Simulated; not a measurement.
## Which is lower?

The two ends of one reaction step of C3H13NSi, singlet (PBE0-D4/def2-TZVP).

A:

```
18
angstrom
Si -1.7787 -0.2599 0.8773
C -0.6184 -0.2130 2.3444
H -3.1795 -0.1972 1.3959
H -1.6161 0.9119 -0.0234
H -1.6704 -1.5219 0.1004
H 1.5883 -0.9578 -0.4658
N 0.9085 -0.2521 -0.7174
C 1.4899 1.0648 -0.5871
C 0.4004 -0.5117 -2.0456
H -0.8334 -1.0400 3.0253
H -0.7418 0.7188 2.9012
H 0.4189 -0.2907 2.0189
H 2.2809 1.2768 -1.3247
H 1.9095 1.1919 0.4130
H 0.7073 1.8182 -0.7153
H -0.4380 0.1607 -2.2490
H 0.0244 -1.5345 -2.1063
H 1.1478 -0.3645 -2.8421
```

B:

```json
{"atom": "Si1", "x (Å)": "-1.9476", "y (Å)": "0.7212", "z (Å)": "-0.6897"}
{"atom": "C2", "x (Å)": "0.8953", "y (Å)": "-1.2749", "z (Å)": "2.3316"}
{"atom": "H3", "x (Å)": "-2.2205", "y (Å)": "1.5645", "z (Å)": "0.5036"}
{"atom": "H4", "x (Å)": "-2.4734", "y (Å)": "1.4543", "z (Å)": "-1.8843"}
{"atom": "H5", "x (Å)": "-2.6718", "y (Å)": "-0.5746", "z (Å)": "-0.6114"}
{"atom": "H6", "x (Å)": "0.3121", "y (Å)": "-0.8346", "z (Å)": "1.5224"}
{"atom": "N7", "x (Å)": "-0.2629", "y (Å)": "0.3822", "z (Å)": "-0.7219"}
{"atom": "C8", "x (Å)": "0.7039", "y (Å)": "1.4151", "z (Å)": "-0.4396"}
{"atom": "C9", "x (Å)": "0.2604", "y (Å)": "-0.6920", "z (Å)": "-1.5302"}
{"atom": "H10", "x (Å)": "0.2639", "y (Å)": "-1.9444", "z (Å)": "2.9153"}
{"atom": "H11", "x (Å)": "1.2779", "y (Å)": "-0.4852", "z (Å)": "2.9784"}
{"atom": "H12", "x (Å)": "1.7316", "y (Å)": "-1.8389", "z (Å)": "1.9181"}
{"atom": "H13", "x (Å)": "1.5776", "y (Å)": "0.9906", "z (Å)": "0.0704"}
{"atom": "H14", "x (Å)": "0.2725", "y (Å)": "2.1729", "z (Å)": "0.2183"}
{"atom": "H15", "x (Å)": "1.0635", "y (Å)": "1.9203", "z (Å)": "-1.3488"}
{"atom": "H16", "x (Å)": "0.5847", "y (Å)": "-0.3550", "z (Å)": "-2.5263"}
{"atom": "H17", "x (Å)": "-0.4941", "y (Å)": "-1.4699", "z (Å)": "-1.6672"}
{"atom": "H18", "x (Å)": "1.1268", "y (Å)": "-1.1518", "z (Å)": "-1.0387"}
```

Basis: def2-TZVPP; cores frozen in the correlated methods. B3LYP uses VWN-RPA correlation.

(1) Which structure is lower at CCSD(T), and by how much? (An estimate is asked for; the value comes from the calculation.)

No T1 diagnostic of these runs exceeds 0.010.

Answers

(1) Computed: B, by 0.437 eV (electronic energy, against the other). By their contacts, A is a complex of CH₆Si ([CH3][SiH3]) + C₂H₇N (CNC) and B is a complex of C₂H₉NSi (CN(C)[SiH3]) + CH₄.

All methods give the same order:

```json
{"method": "SPW92", "E(B) − E(A) (eV)": "-0.339"}
{"method": "PBE-D4", "E(B) − E(A) (eV)": "-0.376"}
{"method": "BLYP-D4", "E(B) − E(A) (eV)": "-0.456"}
{"method": "r2SCAN-D4", "E(B) − E(A) (eV)": "-0.416"}
{"method": "B97M-V", "E(B) − E(A) (eV)": "-0.414"}
{"method": "PBE0-D4", "E(B) − E(A) (eV)": "-0.387"}
{"method": "B3LYP-D4", "E(B) − E(A) (eV)": "-0.458"}
{"method": "r2SCAN0-D4", "E(B) − E(A) (eV)": "-0.416"}
{"method": "BHLYP-D4", "E(B) − E(A) (eV)": "-0.471"}
{"method": "CAM-B3LYP-D4", "E(B) − E(A) (eV)": "-0.459"}
{"method": "wB97X-V", "E(B) − E(A) (eV)": "-0.413"}
{"method": "wB97M-V", "E(B) − E(A) (eV)": "-0.400"}
{"method": "B2PLYP", "E(B) − E(A) (eV)": "-0.476"}
{"method": "PBE-QIDH", "E(B) − E(A) (eV)": "-0.429"}
{"method": "RPA on PBE", "E(B) − E(A) (eV)": "-0.448"}
{"method": "HF", "E(B) − E(A) (eV)": "-0.527"}
{"method": "MP2", "E(B) − E(A) (eV)": "-0.477"}
{"method": "CCSD", "E(B) − E(A) (eV)": "-0.444"}
{"method": "CCSD(T)", "E(B) − E(A) (eV)": "-0.437"}
```

Labels in which every atom is bracketed show which atoms are joined, not bond orders.

For scale, one of the runs: CCSD(T)/def2-TZVPP, 348 basis functions, launched by `dft run in.yaml --threads 4 --pin off --events-out ev --progress --plain --max-ram 46080MiB --backend cuda --devices 0, --max-vram 37GiB`. Time: 4.5 s of wall clock on 4 CPU threads of an AMD EPYC 7R13 and a share of one NVIDIA H100; the host was shared. Peak host memory: 0.88 GiB.
